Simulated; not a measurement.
Relative stability

Two isomers of CHBFSi, doublet, relaxed at PBE0-D4/def2-TZVP (vibrations not checked).

A:

```
5
angstrom
B -0.6092 1.0587 0.1011
Si 0.3889 -1.6681 -1.2220
C -0.1001 -0.2230 -0.4756
F -0.0947 1.6043 1.2013
H -1.5193 1.6262 -0.4436
```

B:

| atom | x (Å) | y (Å) | z (Å) |
| --- | --- | --- | --- |
| C1 | -0.4290 | 0.5559 | -0.2505 |
| Si2 | 0.9971 | 1.2935 | 0.4480 |
| B3 | 0.3295 | -0.6067 | 0.2013 |
| F4 | 0.4901 | -1.8911 | 0.3508 |
| H5 | -1.3877 | 0.6483 | -0.7496 |

Basis: def2-TZVPP; cores frozen in the correlated methods; orbitals are unrestricted. B3LYP uses VWN-RPA correlation.

Q: Which structure is lower at CCSD(T), and by how much? (An estimate is asked for; the value comes from the calculation.)

A: Computed: B, by 73.0 kJ/mol (electronic energy, against the other). By their contacts, A is CHBFSi ([F][BH][C][Si]) and B is CHBFSi ([F][B]1[CH][Si]1).

All methods give the same order:

```tsv
method	E(B) − E(A) (kJ/mol)
PBE-D4	-94.7
r2SCAN-D4	-89.0
PBE0-D4	-93.0
B3LYP-D4	-65.2
wB97M-V	-71.9
HF	-29.2
MP2	-87.3
CCSD	-65.4
CCSD(T)	-73.0
```

The T1 diagnostic stays at or below 0.022. ⟨S²⟩ of the unrestricted Hartree–Fock references: 0.79 to 0.80 (a pure state has 0.75). The unrestricted reference is spin-contaminated, which hurts MP2 most.

Labels in which every atom is bracketed show which atoms are joined, not bond orders.

Cost: 12 timed runs behind this (inputs of 5 atoms) needed 2 to 52 s of wall time each (median 5.5 s), on 2 threads of Arm Neoverse V2 or Intel Xeon at 2.6 GHz. For example: PBE-D4/def2-TZVPP (2 runs), 2 to 3.8 s each; CCSD(T)/def2-TZVPP (2 runs), 44 to 52 s each. Each time covers all that its run computed. The hosts were shared with other jobs. The program was a development build.
